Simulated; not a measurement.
Reactions of GeH7NSi2 (`[SiH3][N]([SiH3])[GeH]`).

Program: an electronic-structure code. Geometries: PBE0-D4/def2-TZVP. ΔE: electronic, gas phase. CCSD(T)/CBS is the MP2 limit (def2-TZVPP, def2-QZVPP) plus CCSD(T) − MP2 in def2-TZVPP, frozen cores. This one scheme is used for every species. DFT in def2-TZVPP. For Br, Ge outer-core shells are correlated without core-valence functions, which leaves a few kJ/mol of doubt a bond. Scalar relativity is left out up to krypton. One conformer a species, not always the lowest.

| reaction | CCSD(T)/CBS(def2) (kJ/mol) |
| --- | --- |
| `[SiH3][N]([SiH3])[GeH]` + `CS[Si]S` → `C[S][GeH]` + `[SiH3]N([SiH3])[Si]S` | ? |
| `[SiH3][N]([SiH3])[GeH]` + H₂S → `[SH][GeH]` + `[SiH3]N[SiH3]` | -22 |
| `[SiH3][N]([SiH3])[GeH]` + `C[CH](C)[GeH3]` → `C[CH](C)[GeH]` + `[SiH3][N]([SiH3])[GeH3]` | 74 |
| `[SiH3][N]([SiH3])[GeH]` + HBr → `[GeH][Br]` + `[SiH3]N[SiH3]` | -44 |

Problem. Fill in the missing values. (Estimate.)

Solution. The calculation gave: `[SiH3][N]([SiH3])[GeH]` + `CS[Si]S` → `C[S][GeH]` + `[SiH3]N([SiH3])[Si]S`: -24.3 kJ/mol.

Largest T1 diagnostic: 0.015, for `C[S][GeH]`.

Wall-clock times of runs on species here (2 to 14 atoms): PBE0-D4/def2-TZVPP single point (12 runs), 0.25 to 10 s each; PBE0-D4/def2-TZVP vibrational analysis (11 runs), 2.9 s to 12 min each. They ran on 2 to 4 threads of various AMD EPYC and Arm Neoverse processors (where recorded). Some hosts were shared, so the times are rough. The program was a development build.
